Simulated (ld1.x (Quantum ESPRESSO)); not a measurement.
Values are calculated unless marked as measured or tabulated.
# Pseudopotentials across the periodic table

Generated with ld1.x 7.5 (TM, RRKJ, ultrasoft, PAW), atompaw 4.2 or ONCVPSP 4.0.1. The cutoff is in Ry: for ld1.x and atompaw files where the sum of valence levels is converged to 10 mRy in a Bessel basis, for ONCV files where the hardest occupied wave has 1 mHa per electron of residual kinetic energy. The error is the largest all-electron minus pseudo excitation energy over each file’s own four to seven test configurations (ionisations up to +4, promotions, holes and added fractions of an electron), all of which were solved. The labels leave out finer settings (local radius, basis sizes, second energies), which also bear on the numbers. Spin-polarised tests are not counted. The rows are a selection from randomly drawn settings: files with unsolved tests, undetermined cutoffs or missed reference levels are left out.

A true bound ghost makes a file unfit for plane-wave use even where its test errors are small: the radial tests pick states by their node count and pass the ghost by.

| element | potential | cutoff (Ry) | largest error (meV) | bound ghosts |
| --- | --- | --- | --- | --- |
| B | TM, PBE, non-relativistic, rc 0.90/1.80/1.40 (spd), local d, core correction yes, reference 2s2 2p0 | 90 | +63 | none |
| C | ultrasoft, LDA (PZ), scalar-relativistic, rc 1.15/1.95 (sp), local smoothed, core correction yes, reference 2s2 2p2 | 18 | +175 | none |
| O | ultrasoft, PBE, scalar-relativistic, rc 0.90/1.65/2.00 (spd), local smoothed, core correction yes, reference 2s2 2p3 | 30 | +1542 | none |
| Si | TM, BP86, non-relativistic, rc 1.60/1.40/1.65 (spd), local p, core correction yes, reference 3s2 3p2 | 45 | +30 | none |
| Te | TM, LDA (PZ), scalar-relativistic, rc 1.70/2.20 (sp), local s, core correction yes, reference 5s1 5p5 | 25 | -146 | none |
| Pt | TM semilocal, PBE, scalar-relativistic, rc 1.90/2.90/1.30 (spd), local d, core correction yes, reference 5d9 6s1 6p0 | 45 | -568 | none |
| At | TM, PBE, scalar-relativistic, rc 1.40/1.90/1.85 (spd), local d, core correction no, reference 6s2 6p4.5 | 70 | -58 | s, p |

Problem. Fill in the row for Cl: TM, PBEsol, non-relativistic, rc 1.05/1.15 (sp), local s, core correction no, reference 3s2 3p3.5.

Solution. cutoff 90 Ry, largest error +163 meV, bound ghosts: none.

Run times: 8 timed runs behind this took 0.56 to 3.3 s of wall time each (median 1.3 s), on one thread (processor not recorded).
